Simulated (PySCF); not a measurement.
# How a change of structure moves an absorption spectrum

Method: TDDFT PBE0/def2-SVPD, vertical, gas phase, core orbitals frozen in the response in PySCF. Geometries: GFN2-xTB; one conformer of each isolated species. Triplets are in the Tamm–Dancoff approximation. 'Strongest' means the level of largest summed f among the lowest 8 singlets; it needn't be the same kind of state in each.

Parent: `FCC[SiH2][SiH3]`, with lowest singlet excitation energy 7.14 eV, energy of the strongest computed level 8.03 eV, S1–T1 gap 0.89 eV, HOMO energy -8.30 eV, mean static polarisability 83.5 au. Its spectrum: 7.14 eV (f 0.029); 7.33 eV (f 0.017); 7.62 eV (f 0.019); 7.81 eV (f 0.014); 7.86 eV (f 0.009).

Give the shifts from the parent for: H on Si replaced by COOH (`O=C(O)[Si@@H]([SiH3])CCF`); H on Si replaced by NH2 (`N[Si@H]([SiH3])CCF`); H on Si replaced by N=CH2 (`C=N[Si@@H]([SiH3])CCF`).

```json
{"change": "H on Si replaced by COOH", "SMILES": "O=C(O)[Si@@H]([SiH3])CCF", "Δ S1 (eV)": "-2.13", "Δ strongest (eV)": "-0.95", "Δ S1−T1 (eV)": "-0.19", "Δ HOMO (eV)": "+0.45", "Δ α (au)": "+18.0"}
{"change": "H on Si replaced by NH2", "SMILES": "N[Si@H]([SiH3])CCF", "Δ S1 (eV)": "-1.29", "Δ strongest (eV)": "-0.98", "Δ S1−T1 (eV)": "-0.51", "Δ HOMO (eV)": "+1.06", "Δ α (au)": "+7.4"}
{"change": "H on Si replaced by N=CH2", "SMILES": "C=N[Si@@H]([SiH3])CCF", "Δ S1 (eV)": "-3.18", "Δ strongest (eV)": "-1.94", "Δ S1−T1 (eV)": "-0.26", "Δ HOMO (eV)": "+1.22", "Δ α (au)": "+19.6"}
```

S1 falls most with H on Si replaced by N=CH2 (-3.18 eV); all changes lower it. S1 is simply the lowest singlet of each species and needn't be the same kind of state throughout.

Lowest levels of each derivative:
- `O=C(O)[Si@@H]([SiH3])CCF`: 5.01 eV (f 0.013); 6.49 eV (f 0.033); 6.70 eV (f 0.007)
- `N[Si@H]([SiH3])CCF`: 5.85 eV (f 0.006); 6.31 eV (f 0.017); 6.86 eV (f 0.004)
- `C=N[Si@@H]([SiH3])CCF`: 3.96 eV (f 0.000); 5.94 eV (f 0.010); 6.09 eV (f 0.189)

Without π bonds the low states are Rydberg-like; a valence basis with one diffuse set may place them up to an eV too high.

Cost: 4 timed runs behind this (TDDFT PBE0/def2-SVPD; inputs of 14 to 17 atoms) took 24 s to 1.7 min of wall time each, on one thread of AMD EPYC or Arm Neoverse V1. The hosts were shared, so the times are rough.
